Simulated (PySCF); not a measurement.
C3H7NO, charge -2, singlet, geometry from GFN2-xTB of the parent state (a state made from the parent by changing its charge) (in this run its highest filled SCF level lies above zero, so its values depend strongly on the basis, on diffuse functions most of all); PBE/6-31G* (PySCF).

Here is a job for PySCF.
```python
from pyscf import gto, scf, dft

mol = gto.M(
    atom='''
C     1.67947948   -0.16325943    0.40714764
N     0.25118246   -0.03556484    0.48090643
C    -0.42054349   -1.29990753    0.39435751
C    -0.27867694    0.95458909   -0.52046636
O    -1.51494248    0.84941816   -0.89568702
H     2.12546077    0.83306927    0.42237108
H     2.05322832   -0.72675810    1.27502337
H     2.03871969   -0.68379075   -0.50809204
H    -1.45606351   -1.07622821    0.13080096
H     0.00126539   -1.97015548   -0.38190854
H    -0.37922531   -1.82928010    1.35792211
H     0.09632288    1.95821932   -0.18319870
''',
    basis='6-31g*',
    charge=-2,
    verbose=5,
)

mf = dft.RKS(mol)
mf.xc = 'pbe'
mf.kernel()
mf.analyze()
```

It wrote (shortened):

```
PySCF version 2.14.0

[INPUT] verbose = 5
[INPUT] max_memory = 4000
[INPUT] num. atoms = 12
[INPUT] num. electrons = 42
[INPUT] charge = -2
[INPUT] spin (= nelec alpha-beta = 2S) = 0
[INPUT] symmetry False subgroup None
[INPUT] Mole.unit = angstrom
[INPUT] Symbol           X                Y                Z      unit          X                Y                Z       unit  Magmom
[...]
[INPUT] ---------------- BASIS SET ----------------
[INPUT] l, kappa, [nprim/nctr], expnt,             c_1 c_2 ...
[INPUT] O
[...]
                                825.23495         0.0139501
                                188.04696         0.0684451
                                52.9645           0.2327143
                                16.89757          0.470193
                                5.7996353         0.3585209
[...]
                                3.5999336         -0.1480263
                                1.0137618         1.130767
[...]
                                3.5999336         0.3397528
                                1.0137618         0.7271586
[...]
[INPUT] C
[...]
                                457.36951         0.0140373
                                103.94869         0.0688426
                                29.210155         0.2321844
                                9.286663          0.4679413
                                3.163927          0.362312
[...]
                                1.8812885         -0.1608542
                                0.5442493         1.1434564
[...]
                                1.8812885         0.316424
                                0.5442493         0.7443083
[...]
[INPUT] N
[...]
                                627.4579          0.013995
                                142.9021          0.068587
                                40.23433          0.232241
                                12.82021          0.46907
                                4.390437          0.360455
[...]
                                2.71628           -0.169118
                                0.772218          1.145852
[...]
                                2.71628           0.323907
                                0.772218          0.740895
[...]
[INPUT] H
[...]
                                2.8253937         0.23472695
                                0.6401217         0.81375733
[...]
nuclear repulsion = 179.245823631195
number of shells = 44
number of NR pGTOs = 163
number of NR cGTOs = 84
basis = 6-31g*
ecp = {}

******** <class 'pyscf.dft.rks.RKS'> ********
method = RKS
initial guess = minao
damping factor = 0
level_shift factor = 0
DIIS = <class 'pyscf.scf.diis.CDIIS'>
diis_start_cycle = 1
diis_space = 8
diis_damp = 0
SCF conv_tol = 1e-09
SCF conv_tol_grad = None
SCF max_cycles = 50
direct_scf = True
direct_scf_tol = 1e-13
XC library pyscf.dft.libxc version 7.1.2
    S. Lehtola, C. Steigemann, M. J. T. Oliveira, and M. A. L. Marques,  SoftwareX 7, 1–5 (2018)
XC functionals = pbe
    J. P. Perdew, K. Burke, and M. Ernzerhof,  Phys. Rev. Lett. 77, 3865 (1996)
    J. P. Perdew, K. Burke, and M. Ernzerhof,  Phys. Rev. Lett. 78, 1396 (1997)
    J. P. Perdew, K. Burke, and M. Ernzerhof,  Phys. Rev. Lett. 77, 3865 (1996)
    J. P. Perdew, K. Burke, and M. Ernzerhof,  Phys. Rev. Lett. 78, 1396 (1997)
radial grids:
    Treutler-Ahlrichs [JCP 102, 346 (1995); DOI:10.1063/1.469408] (M4) radial grids

becke partition: Becke, JCP 88, 2547 (1988); DOI:10.1063/1.454033
pruning grids: <function nwchem_prune>
grids dens level: 3
symmetrized grids: False
atomic radii adjust function: <function treutler_atomic_radii_adjust>
small_rho_cutoff = 0
Set gradient conv threshold to 3.16228e-05
Initial guess from minao.
atom C rad-grids = 75, ang-grids = [ 50  50  50  50  50  50  50  50  50  50  50  50  50  50  50  50  50  50
  50  50  50  50  86  86  86  86  86  86  86  86  86  86 266 266 266 266
 266 266 302 302 302 302 302 302 302 302 302 302 302 302 302 302 302 302
[...]
converged SCF energy = -247.797481299558
Total Energy =                        -247.797481299558115
[...]
1 N 3dxy         0.18702  -0.57694   0.06174   0.08256
1 N 3dyz        -0.08120  -0.25106   0.29979  -0.15858
1 N 3dz^2        0.01021   0.16348  -0.17298   0.03102
1 N 3dxz        -0.38249   0.09864  -0.08581  -0.11132
1 N 3dx2-y2      0.27308   0.37003   0.42829  -0.19379
2 C 1s          -0.00027  -0.00109  -0.00014   0.00002
2 C 2s           0.00109   0.02123   0.00164  -0.00050
2 C 3s          -0.00514   0.03446  -0.00648  -0.01123
2 C 2px          0.00031   0.01659   0.00380  -0.00476
2 C 2py          0.00151   0.02253  -0.00052  -0.00063
2 C 2pz          0.00243   0.00086   0.00321  -0.00379
2 C 3px         -0.02067   0.02961   0.00714   0.00267
2 C 3py          0.00860   0.00517  -0.00808   0.00907
2 C 3pz          0.02112  -0.00104   0.01863   0.00129
2 C 3dxy         0.08854   0.29949   0.08063  -0.05546
2 C 3dyz        -0.20749   0.03263   0.02790  -0.07523
2 C 3dz^2       -0.05331  -0.16131   0.02344   0.00738
2 C 3dxz         0.04364  -0.02806   0.04296  -0.03392
2 C 3dx2-y2      0.09044  -0.23315   0.06128  -0.00435
3 C 1s          -0.00075   0.00083   0.00034   0.00230
3 C 2s           0.00418  -0.00768   0.00524  -0.01913
3 C 3s           0.00323  -0.01896   0.07693   0.03488
3 C 2px          0.01061  -0.00622   0.01234   0.01154
3 C 2py         -0.00225   0.01157  -0.00575   0.00022
3 C 2pz          0.00756  -0.01281   0.00792   0.00273
3 C 3px          0.05283  -0.02856  -0.01175  -0.06646
3 C 3py         -0.01361   0.03363  -0.00483  -0.01170
3 C 3pz          0.02396  -0.02527  -0.00753  -0.01996
3 C 3dxy         0.37792   0.12410  -0.38323   0.11548
3 C 3dyz        -0.04364   0.30479  -0.24336   0.04197
3 C 3dz^2        0.14905  -0.02734   0.18569   0.09871
3 C 3dxz         0.10035   0.03526   0.26545  -0.33377
3 C 3dx2-y2     -0.33617   0.08412  -0.13344  -0.32693
4 O 1s          -0.00095   0.00055   0.00047   0.00059
4 O 2s           0.00972  -0.00577   0.00615   0.01499
4 O 3s          -0.13778   0.08723   0.17333   0.34109
4 O 2px          0.00626  -0.00474   0.01082   0.02524
4 O 2py          0.00434   0.00062  -0.00151   0.00444
4 O 2pz          0.00323  -0.00040   0.00564   0.00617
4 O 3px         -0.11216   0.05969   0.08160   0.18266
4 O 3py          0.04648   0.00255  -0.02771   0.04227
4 O 3pz         -0.00781   0.04687   0.05791   0.04095
4 O 3dxy         0.30830   0.08248  -0.22831   0.20901
4 O 3dyz         0.11814  -0.01262  -0.04378   0.06429
4 O 3dz^2        0.17101   0.00441  -0.00312  -0.29128
4 O 3dxz         0.03515   0.14393   0.34420   0.24248
4 O 3dx2-y2     -0.25804   0.07968   0.21877   0.53930
5 H 1s          -0.00499  -0.00342  -0.00202   0.00293
5 H 2s           0.02746   0.00701   0.00023  -0.01068
6 H 1s           0.00532   0.00113  -0.00332   0.00189
6 H 2s          -0.03474  -0.00807   0.00587  -0.01281
7 H 1s          -0.00429  -0.00258  -0.00026  -0.00156
7 H 2s           0.01561   0.00272  -0.01101   0.01201
8 H 1s          -0.00453   0.00839   0.00138  -0.00136
8 H 2s           0.01507  -0.02433  -0.00004   0.02566
9 H 1s           0.00947   0.00158   0.00067  -0.00050
9 H 2s          -0.04794   0.01049  -0.00184  -0.00262
10 H 1s         -0.00472   0.00249  -0.00170  -0.00036
10 H 2s          0.02433   0.00156   0.00374   0.00546
11 H 1s         -0.01221  -0.00510   0.00591  -0.00153
11 H 2s          0.07694   0.02517  -0.02851   0.02063
 ** Mulliken pop on meta-lowdin orthogonal AOs  **
 ** Mulliken pop  **
 ** Mulliken atomic charges  **
charge of    0C =     -0.27169
charge of    1N =     -0.20092
charge of    2C =     -0.27245
charge of    3C =     -0.24924
charge of    4O =     -0.75200
charge of    5H =      0.03194
charge of    6H =     -0.08157
charge of    7H =     -0.10200
charge of    8H =      0.06763
charge of    9H =     -0.08172
charge of   10H =     -0.00747
charge of   11H =     -0.08048

WARN: System has nonzero charge -2; the dipole moment is origin-dependent.
Location of origin: [0. 0. 0.]

Dipole moment(X, Y, Z, Debye):  0.39904, -1.05195,  2.45409
```
